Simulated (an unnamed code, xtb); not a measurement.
Final energies of CH8OSi2 (drawn as CO[SiH2][SiH3]), multiplicity 1 in kcal/mol relative to the start "torsions set: C1-O2-Si3-Si4 = 180 deg, H5-C1-O2-Si3 = -60 deg, O2-Si3-Si4-H10 = 60 deg", each level at its own relaxed geometry (xtb for GFN2-xTB, else the unnamed code in def2-TZVP; the unnamed code runs restricted). Saddle points were followed down their imaginary modes. A few starts can't show that the lowest structure is among them.

The structure taken as zero, at B3LYP (VWN5)/def2-TZVP:

```xyz
12

C     -1.1710     0.4160     1.9531
O     -0.5814     0.5480     0.6677
Si     0.3141    -0.6305    -0.0664
Si     0.9928     0.2094    -2.1516
H     -1.8860    -0.4131     1.9789
H     -1.7009     1.3418     2.1789
H     -0.4107     0.2498     2.7236
H     -0.4913    -1.8750    -0.2257
H      1.4906    -0.9925     0.7748
H      1.8208     1.4294    -1.9863
H      1.8043    -0.8208    -2.8496
H     -0.1812     0.5374    -2.9973
```
Charge 0, spin multiplicity 1.

```
start                                                                                                                                                        ends at B3LYP (VWN5) as  GFN2-xTB  PBE  B3LYP (VWN5)
--------------------------------------------------------------------------------------  --------------------------------------------------------------------------------------------  --------  ---  ------------
torsions set: C1-O2-Si3-Si4 = 180 deg, H5-C1-O2-Si3 = -60 deg, O2-Si3-Si4-H10 = 60 deg                                                                               same bonds (Cs)       0.0  0.0           0.0
torsions set: C1-O2-Si3-Si4 = 0 deg, H5-C1-O2-Si3 = 60 deg, O2-Si3-Si4-H10 = 0 deg      same bonds (C1); against the zero: another conformation, C–O–Si–Si torsions 68° against 180°       1.0  0.3           ___
```

Question: Estimate the withheld B3LYP (VWN5) energies.

Answer: 
- torsions set: C1-O2-Si3-Si4 = 0 deg, H5-C1-O2-Si3 = 60 deg, O2-Si3-Si4-H10 = 0 deg, B3LYP (VWN5): 0.6
